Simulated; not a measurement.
Reaction (substitution at a C–C bond): `C[CH2][Zn][CH3]` + H–F → `[CH3][Zn][CH2]F` + CH₄

Calculated with an electronic-structure code (gas phase, PBE0-D4/def2-TZVP geometries, no zero-point term in ΔE). CCSD(T)/CBS is the MP2 limit (def2-TZVPP, def2-QZVPP) plus CCSD(T) − MP2 in def2-TZVPP, frozen cores. This one scheme is used for every species. DFT in def2-TZVPP. B3LYP here is the variant with VWN-RPA as its local correlation; programs differ in this. Scalar relativity is left out up to krypton. Each species was taken in one conformer, which may not be the lowest.

`C[CH2][Zn][CH3]`:

Cartesian coordinates in Å:
```
C -1.085 -0.792 -1.629
C 0.119 -1.095 -0.736
Zn 0.494 0.237 0.646
C 0.866 1.562 2.020
H -0.967 0.152 -2.168
H -1.243 -1.571 -2.383
H -2.011 -0.714 -1.053
H -0.017 -2.064 -0.243
H 1.020 -1.205 -1.350
H -0.045 1.837 2.559
H 1.285 2.473 1.585
H 1.583 1.180 2.752
```

H–F:

Z-matrix (Å, degrees):
```
F
H 1 0.920
```

`[CH3][Zn][CH2]F`:

Cartesian coordinates in Å:
```
C 1.201 -0.889 1.283
Zn 0.042 -0.043 -0.021
C -1.151 0.836 -1.322
F -1.992 1.736 -0.646
H 1.004 -0.504 2.287
H 2.253 -0.703 1.052
H 1.046 -1.971 1.302
H -1.796 0.129 -1.855
H -0.607 1.409 -2.080
```

CH₄:

```xyz
5

C     0.000    0.000    0.000
H     0.437   -0.233    0.971
H     0.633    0.719   -0.520
H    -0.993    0.426    0.141
H    -0.076   -0.912   -0.592
```

```csv
level,ΔE (kcal/mol),difference from CCSD(T)/CBS
PBE-D4,9.4,-3.3
r2SCAN-D4,8.9,-3.8
PBE0-D4,10.8,-1.9
B3LYP-D4,8.1,-4.6
ωB97X-V,8.7,-4.0
ωB97M-V,9.4,-3.3
B2PLYP,9.3,-3.4
PBE,8.5,-4.2
r2SCAN,8.6,-4.1
PBE0,10.0,-2.7
B3LYP,6.7,-6.0
HF/def2-TZVPP,6.5,-6.2
MP2/def2-TZVPP,14.8,2.1
SCS-MP2/def2-TZVPP,12.3,-0.4
CCSD/def2-TZVPP,11.6,-1.1
CCSD(T)/def2-TZVPP,12.0,-0.7
HF/def2-QZVPP,6.4,-6.3
MP2/def2-QZVPP,15.1,2.4
SCS-MP2/def2-QZVPP,12.7,0.0
HF/CBS(def2),6.4,-6.3
MP2/CBS(def2),15.4,2.7
CCSD/CBS(def2),12.2,-0.5
CCSD(T)/CBS,12.7,0
```

Largest T1 diagnostic among the species: 0.013.

From PBE to PBE0 (25 % exact exchange), in def2-TZVPP and without D4, ΔE moves by +1.5 kcal/mol. The D4 term adds +1.4 kcal/mol with B3LYP and +0.8 kcal/mol with PBE0; it sums over pairs of atoms, weighted by their polarisabilities, and B3LYP, whose exchange is more repulsive, gets the larger term. In def2-TZVPP, CCSD(T) changes the Hartree–Fock value by +5.6 kcal/mol (the triples alone add +0.5 kcal/mol) and MP2 changes it by +8.3 kcal/mol.

CCSD(T)/CBS has its own doubt, a few kJ/mol, so smaller differences from it don't rank the levels.

Wall-clock times of runs on species here (2 to 12 atoms): CCSD(T)/def2-TZVPP single point (2 runs), 0.25 to 0.55 s each on 2 threads; PBE0-D4/def2-TZVPP single point (4 runs), 0.15 to 11 s each on 2 to 4 threads; B3LYP-D4/def2-TZVPP single point (4 runs), 0.25 to 16 s each on 2 to 4 threads; PBE0-D4/def2-TZVP vibrational analysis (3 runs), 1.2 to 99 s each on 2 threads, plus one NVIDIA H100 GPU for one of the runs; CCSD(T)/def2-QZVPP single point (2 runs), 0.75 to 4.8 s each on 2 threads; PBE0-D4/def2-TZVP relaxation (4 runs), 0.76 to 12 s each on 2 to 4 threads, plus one NVIDIA H100 GPU for one of the runs. They ran on AMD EPYC 7R13 or Intel Xeon 6975P-C (where recorded). Some hosts and some GPUs were shared, so the times are rough. The program was a development build.
